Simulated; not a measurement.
Program: an electronic-structure code.

The input (input.yaml):

```yaml
crystal:
  periodic: [false, false, false]
  atoms:
    - { symbol: B, position_ang: [0.011768, -0.594495, -0.378788] }
    - { symbol: Cl, position_ang: [-0.18486, -0.500733, 1.38801] }
    - { symbol: "N", position_ang: [1.267734, -0.386238, -0.954532] }
    - { symbol: H, position_ang: [2.096108, -0.174383, -0.398221] }
    - { symbol: H, position_ang: [1.420183, -0.429352, -1.962212] }
    - { symbol: Cl, position_ang: [-1.395959, -0.955519, -1.399141] }
    - { symbol: H, position_ang: [-0.092703, 3.225033, 2.041338] }
    - { symbol: H, position_ang: [-0.140572, 2.465586, 1.924845] }
basis:
  gaussian: { orbitals: def2-SVP }
hamiltonian:
  xc: pbe
neb:
  order_check: false
  images: 7
  f_tol: 0.05
  max_iterations: 8
  spring: -5.0
  final_atoms:
    - { symbol: B, position_ang: [-0.3709435, 0.24078223, -0.59340926] }
    - { symbol: Cl, position_ang: [1.43736717, 1.3026672, 2.44389273] }
    - { symbol: "N", position_ang: [0.94608697, -0.20626401, -0.59255303] }
    - { symbol: H, position_ang: [1.34622405, -0.77214564, -1.3424169] }
    - { symbol: H, position_ang: [1.58667219, 0.01335798, 0.17535075] }
    - { symbol: Cl, position_ang: [-1.48092362, -0.14404383, -1.92396441] }
    - { symbol: H, position_ang: [-0.8027249, 0.91520302, 0.32758197] }
    - { symbol: H, position_ang: [0.31994065, 1.30034205, 1.76681714] }
  initial_path:
    images:
      - { positions_ang: [[0.011768, -0.594495, -0.378788], [-0.18486, -0.500733, 1.38801], [1.267734, -0.386238, -0.954532], [2.096108, -0.174383, -0.398221], [1.420183, -0.429352, -1.962212], [-1.395959, -0.955519, -1.399141], [-0.092703, 3.225033, 2.041338], [-0.140572, 2.465586, 1.924845]] }
      - { positions_ang: [[0.0106735, -0.44826831, -0.27372922], [-0.12916568, -0.31902112, 1.60066499], [1.28542385, -0.30547187, -0.9036039], [2.0277799, -0.37888009, -0.52645015], [1.5062708, -0.11466902, -1.75473661], [-1.45088595, -0.75255453, -1.26361696], [-0.12079152, 2.77623845, 1.62163429], [-0.14760591, 2.19252548, 1.76113655]] }
      - { positions_ang: [[0.00957899, -0.30204162, -0.16867043], [-0.07347135, -0.13730925, 1.81331997], [1.30311371, -0.22470573, -0.8526758], [1.9594518, -0.58337718, -0.65467929], [1.59235861, 0.20001397, -1.54726123], [-1.5058129, -0.54959006, -1.12809291], [-0.14888003, 2.32744391, 1.20193059], [-0.15463982, 1.91946497, 1.59742811]] }
      - { positions_ang: [[0.00848449, -0.15581494, -0.06361165], [-0.01777703, 0.04440263, 2.02597496], [1.32080356, -0.1439396, -0.80174769], [1.8911237, -0.78787428, -0.78290844], [1.67844641, 0.51469695, -1.33978584], [-1.56073985, -0.34662559, -0.99256887], [-0.17696855, 1.87864936, 0.78222688], [-0.16167373, 1.64640445, 1.43371966]] }
      - { positions_ang: [[0.00738998, -0.00958825, 0.04144713], [0.03791729, 0.2261145, 2.23862994], [1.33849341, -0.06317346, -0.75081959], [1.8227956, -0.99237137, -0.91113759], [1.76453421, 0.82937994, -1.13231046], [-1.6156668, -0.14366112, -0.85704483], [-0.20505707, 1.42985481, 0.36252317], [-0.16870764, 1.37334394, 1.27001121]] }
      - { positions_ang: [[-0.08719339, 0.05300437, -0.11726697], [0.38777976, 0.49525268, 2.28994564], [1.2403918, -0.0989461, -0.71125295], [1.70365271, -0.93731494, -1.01895741], [1.72006871, 0.62537445, -0.80539515], [-1.581981, -0.1437568, -1.12377472], [-0.35447402, 1.30119186, 0.35378787], [-0.04654556, 1.35509347, 1.39421269]] }
      - { positions_ang: [[-0.18177676, 0.11559699, -0.27598107], [0.73764223, 0.76439085, 2.34126134], [1.14229019, -0.13471873, -0.67168631], [1.58450982, -0.88225851, -1.12677724], [1.6756032, 0.42136896, -0.47847985], [-1.54829521, -0.14385248, -1.39050462], [-0.50389098, 1.17252891, 0.34505257], [0.07561651, 1.336843, 1.51841418]] }
      - { positions_ang: [[-0.27636013, 0.17818961, -0.43469517], [1.0875047, 1.03352903, 2.39257704], [1.04418858, -0.17049137, -0.63211967], [1.46536694, -0.82720208, -1.23459707], [1.63113769, 0.21736347, -0.15156455], [-1.51460942, -0.14394815, -1.65723451], [-0.65330794, 1.04386597, 0.33631727], [0.19777858, 1.31859252, 1.64261566]] }
      - { positions_ang: [[-0.3709435, 0.24078223, -0.59340926], [1.43736717, 1.3026672, 2.44389273], [0.94608697, -0.20626401, -0.59255303], [1.34622405, -0.77214564, -1.3424169], [1.58667219, 0.01335798, 0.17535075], [-1.48092362, -0.14404383, -1.92396441], [-0.8027249, 0.91520302, 0.32758197], [0.31994065, 1.30034205, 1.76681714]] }
```

Command:

```bash
$ dft run input.yaml --threads 2 --pin off --max-ram 3072MiB --backend cpu --events-out ev --progress --plain --runs-dir out
```

Q: What happens when this is run?

A: The program refused the input.

```
Error: invalid value for `neb.spring`: must be finite and > 0; got -5 eV/Å²
```

Timing: the PBE/def2-SVP path search behind this (8 atoms in its input) lasted 0.02 s of wall time on 2 threads of Arm Neoverse V2. The host was shared, so the time is rough. The program was a development build.
